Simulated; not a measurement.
Abstraction of Cl: GeH3Cl + SiH2(CH3) → GeH3 + SiH2(CH3)Cl

Species: GeH3Cl (chlorogermane) `[Cl][GeH3]`, singlet; SiH2(CH3), doublet; GeH3 `[GeH3]`, doublet; SiH2(CH3)Cl, singlet. A radical takes Cl: the energy is the difference in strength between the Ge–Cl bond broken and the Si–Cl bond made.

Shapes, held fixed at every level: PBE0-D4/def2-TZVP. Programs: an electronic-structure code. The zero-point and thermal change to 298 K, harmonic and unscaled (PBE0-D4/def2-TZVP), is -0.3 kJ/mol.

(1) Estimate ΔH(298 K) of this reaction.

Answers

(1) The highest level, CCSD(T)/def2-TZVPP, gives ΔH(298 K) = -58.3 kJ/mol; the levels span -70.3 to -56.7. The column of differences is taken from that level and isn't an error. No measured value is set beside it here. Open shells run unrestricted. Relativity is left out for Ge. Outer-core shells of Ge are correlated, in sets that cover them unevenly. Core time is wall time times threads, on shared x86 and Arm servers, and rough.

```
                level                    kind  ΔH(298 K) (kJ/mol)  less CCSD(T)/def2-TZVPP core time (sum over the molecules)
        HF/def2-TZVPP            Hartree–Fock               -56.7                     +1.6                                  –
     SPW92/def2-TZVPP                     LDA               -57.4                     +0.9                              8.5 s
 r2SCAN-D4/def2-TZVPP                meta-GGA               -58.2                     +0.1                               30 s
  B3LYP-D4/def2-TZVPP           global hybrid               -59.5                     -1.2                               23 s
r2SCAN0-D4/def2-TZVPP           global hybrid               -59.9                     -1.6                               30 s
   wB97M-V/def2-TZVPP  range-separated hybrid               -70.3                    -12.0                               62 s
   wB97X-V/def2-TZVPP  range-separated hybrid               -60.1                     -1.8                               45 s
   CCSD(T)/def2-TZVPP   coupled cluster or CI               -58.3                      0.0                            2.7 min
```

Time and hardware: 32 timed runs behind this (inputs of 4 to 8 atoms) needed 0.4 to 74 s of wall time each (median 4.2 s), on 2 threads (processor not recorded). For example: B3LYP-D4/def2-TZVPP single point (4 runs), 0.95 to 4.8 s each; r2SCAN-D4/def2-TZVPP single point (4 runs), 1.5 to 7 s each; r2SCAN0-D4/def2-TZVPP single point (4 runs), 1.3 to 6.5 s each; wB97M-V/def2-TZVPP single point (4 runs), 2.7 to 13 s each; CCSD(T)/def2-TZVPP single point (4 runs), 2.8 to 40 s each; PBE0-D4/def2-TZVP vibrational analysis (4 runs), 6.5 to 74 s each. Each time covers all that its run computed. The program was a development build.
